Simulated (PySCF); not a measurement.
Match the calculated data to a structure.

All candidates are C6H13F.

* Rotational structure: rotational constants A, B, C: 2.679, 2.339, 1.749 GHz [GFN2-xTB]
* NMR, other nuclei: isotropic shieldings of nuclei other than C and H, by class: 350 (1 F) ppm [GIAO PBE0/pcSseg-1]
* Dipole: 1.85 D [PBE0/pcSseg-1]
* 1H NMR: chemical shifts (computed TMS as zero) by class: 1.82 (2 H), 1.48 (2 H), 1.33 (3 H), 0.93 (6 H) ppm [GIAO PBE0/pcSseg-1]
* 13C NMR: chemical shifts (computed TMS as zero) by class: 98.8 (1 C), 33.4 (2 C), 28.4 (1 C), 10.3 (2 C) ppm [GIAO PBE0/pcSseg-1]

Electronic properties: PySCF, gas phase, density fitting. Levels stand in brackets. Geometry: GFN2-xTB, one conformer, isolated molecule. Each NMR value is the plain mean over a class of atoms that symmetry, rotation or inversion makes alike.

Question: Which candidate is it?
A. `CC(C)CCCF`
B. `CCC(C)(F)CC`
C. `CC(C)C(C)(C)F`

Answer: B. It is `CCC(C)(F)CC`. Numbering: `[CH3:1][CH2:2][C:3]([CH3:4])([F:5])[CH2:6][CH3:7]`. Its formula, C6H13F, gives 0 degrees of unsaturation, so no ring and no π bond. 6 carbons fall into 4 classes; from least to most shielded: sp3 C–F carbon [C3] (98.8 ppm), chain CH2 carbon [C2/C6] (33.4 ppm, 2 C), methyl carbon [C4] (28.4 ppm), methyl carbon [C1/C7] (10.3 ppm, 2 C, up to 2.2 ppm apart in this geometry). Hydrogen classes from least to most shielded: 2 H on 2 chain CH2 carbons, C2/C6 (1.82 ppm), 2 H on 2 chain CH2 carbons, C2/C6 (1.48 ppm), 3 H on a methyl carbon, C4 (1.33 ppm), 6 H on 2 methyl carbons, C1/C7 (0.93 ppm, a mean of values up to 0.7 ppm apart in this geometry). The other shieldings belong to: 350 ppm, alkyl fluorine [F5]. The optimised geometry has point group C1 and is an asymmetric top.

The others, at the same levels:
- `CC(C)CCCF` fails: it has 5 carbon classes against 4; its computed 13C shifts are 87.1 (1 C), 39.4 (1 C), 34.4 (1 C), 32.6 (1 C), 24.9 (2 C) ppm, 1H shifts are 4.77 (2 H), 1.52 (2 H), 1.36 (1 H), 1.34 (2 H), 0.98 (6 H) ppm and rotational constant A is 5.281 GHz (against 2.679 GHz).
- `CC(C)C(C)(C)F` fails: its computed 13C shifts are 98.9 (1 C), 42.1 (1 C), 25.3 (2 C), 19.4 (2 C) ppm, 1H shifts are 1.77 (1 H), 1.29 (6 H), 0.97 (6 H) ppm and rotational constant A is 3.110 GHz (against 2.679 GHz).

Each candidate is one conformer, not necessarily the lowest. Dipoles, sizes and rotational constants follow the conformer. The torsions of the flexible species, by atom-mapped SMILES:
- `[CH3:1][CH2:2][C:3]([CH3:4])([F:5])[CH2:6][CH3:7]`: C1–C2–C3–C4 177°, C2–C3–C6–C7 -60°
- `[CH3:1][CH:2]([CH3:3])[CH2:4][CH2:5][CH2:6][F:7]`: C1–C2–C4–C5 -64°, C2–C4–C5–C6 -175°, C4–C5–C6–F7 66°
- `[CH3:1][CH:2]([CH3:3])[C:4]([CH3:5])([CH3:6])[F:7]`: C1–C2–C4–C5 -60°

Cost: 4 timed runs behind this (inputs of 20 atoms) took 21 to 75 s of wall time each, on one thread of Arm Neoverse N1 (where recorded). Some hosts were shared, so the times are rough.
